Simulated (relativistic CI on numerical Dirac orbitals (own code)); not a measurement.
## Inner-shell lines of Dy⁴⁶⁺

These numbers are calculated, not measured: Dirac-Coulomb-Breit CI, separate exchange-only KLI orbitals for each configuration, QED by a radiative potential, valence Slater integrals scaled by 0.85 (own radial code, finite nucleus).

Configurations in the expansion (outside the closed core 1s2 2s2 3s2 3p6): 2p6.3d2, 2p5.3d3, 2p5.3d2.4s, 2p5.3d2.4d. Levels of other configurations are missing.

The table holds the strongest lines. The upper levels have an inner-shell vacancy. Auger decay, open to those above the ionisation limit, is not computed, and radiative decays to configurations outside the model are missing too. Absolute energies can be off by a few tenths of a per cent, and at this charge the scaling can make term splittings too narrow, so close lines can change order. LS names give the leading component, which can be well under half, for lower levels too. Brackets number the levels in order of energy.

```csv
E (eV),Upper,Lower,A (s⁻¹),gA (s⁻¹)
6762.4,2p5.3d3 3G°_5 [71],2p6.3d2 3F_4 [7],3.19e+14,3.51e+15
6771.3,2p5.3d3 3F°_4 [48],2p6.3d2 3F_3 [3],4.03e+14,3.63e+15
6777.5,2p5.3d3 1H°_5 [58],2p6.3d2 1G_4 [5],5.70e+14,6.27e+15
6779.1,2p5.3d3 3P°_2 [76],2p6.3d2 3P_2 [8],6.69e+14,3.34e+15
6780.5,2p5.3d3 1P°_1 [81],2p6.3d2 1S_0 [9],9.40e+14,2.82e+15
6783.1,2p5.3d3 3G°_3 [31],2p6.3d2 3F_2 [1],9.88e+14,6.92e+15
6783.4,2p5.3d3 3D°_3 [78],2p6.3d2 3P_2 [8],6.01e+14,4.21e+15
6783.6,2p5.3d3 3D°_1 [32],2p6.3d2 3F_2 [1],1.21e+15,3.64e+15
6785.3,2p5.3d3 3F°_2 [33],2p6.3d2 3F_2 [1],1.13e+15,5.63e+15
6785.7,2p5.3d3 1G°_4 [64],2p6.3d2 1G_4 [5],1.39e+15,1.25e+16
6785.8,2p5.3d3 3F°_4 [77],2p6.3d2 3F_4 [7],1.41e+15,1.27e+16
6786.1,2p5.3d3 1D°_2 [57],2p6.3d2 3F_3 [3],6.38e+14,3.19e+15
6786.6,2p5.3d3 3F°_3 [62],2p6.3d2 3P_2 [4],4.11e+14,2.88e+15
6786.8,2p5.3d3 3S°_1 [63],2p6.3d2 3P_2 [4],1.03e+15,3.09e+15
6790.6,2p5.3d3 3P°_1 [69],2p6.3d2 3P_1 [6],1.04e+15,3.11e+15
6791.3,2p5.3d3 3D°_2 [60],2p6.3d2 3F_3 [3],6.74e+14,3.37e+15
6791.3,2p5.3d3 1P°_1 [80],2p6.3d2 3P_2 [8],1.04e+15,3.11e+15
6791.6,2p5.3d3 3F°_3 [61],2p6.3d2 3F_3 [3],6.73e+14,4.71e+15
6791.9,2p5.3d3 3D°_2 [66],2p6.3d2 3P_2 [4],5.74e+14,2.87e+15
6792.1,2p5.3d3 1F°_3 [68],2p6.3d2 1G_4 [5],1.38e+15,9.66e+15
6795.3,2p5.3d3 3D°_3 [79],2p6.3d2 3F_4 [7],1.37e+15,9.59e+15
7524.0,2p5.3d3 3F°_2 [82],2p6.3d2 3F_2 [1],6.42e+14,3.21e+15
7524.5,2p5.3d3 3H°_4 [104],2p6.3d2 3F_4 [7],3.29e+14,2.96e+15
7531.9,2p5.3d3 3F°_3 [91],2p6.3d2 3P_2 [4],5.71e+14,4.00e+15
7532.5,2p5.3d3 3F°_4 [92],2p6.3d2 1G_4 [5],9.99e+14,8.99e+15
7535.9,2p5.3d3 3S°_1 [93],2p6.3d2 3P_2 [4],9.57e+14,2.87e+15
7536.0,2p5.3d3 3G°_5 [106],2p6.3d2 3F_4 [7],7.97e+14,8.77e+15
7536.2,2p5.3d3 3G°_4 [107],2p6.3d2 3F_4 [7],5.26e+14,4.74e+15
7536.6,2p5.3d3 3D°_2 [90],2p6.3d2 3F_3 [3],9.60e+14,4.80e+15
7537.0,2p5.3d3 3F°_3 [108],2p6.3d2 3F_4 [7],5.80e+14,4.06e+15
7538.9,2p5.3d3 3D°_3 [111],2p6.3d2 3P_2 [8],5.80e+14,4.06e+15
7539.9,2p5.3d3 3D°_1 [83],2p6.3d2 3F_2 [1],1.04e+15,3.13e+15
7541.3,2p5.3d3 3D°_3 [95],2p6.3d2 1G_4 [5],7.01e+14,4.91e+15
8554.5,2p5.3d2.4d 3G°_3 [211],2p6.3d2 3F_2 [1],4.27e+14,2.99e+15
8561.9,2p5.3d2.4d 1H°_5 [332],2p6.3d2 1G_4 [5],2.54e+14,2.79e+15
```

Cost: the calculation behind this took 1.1 s of wall time on one thread (processor not recorded).
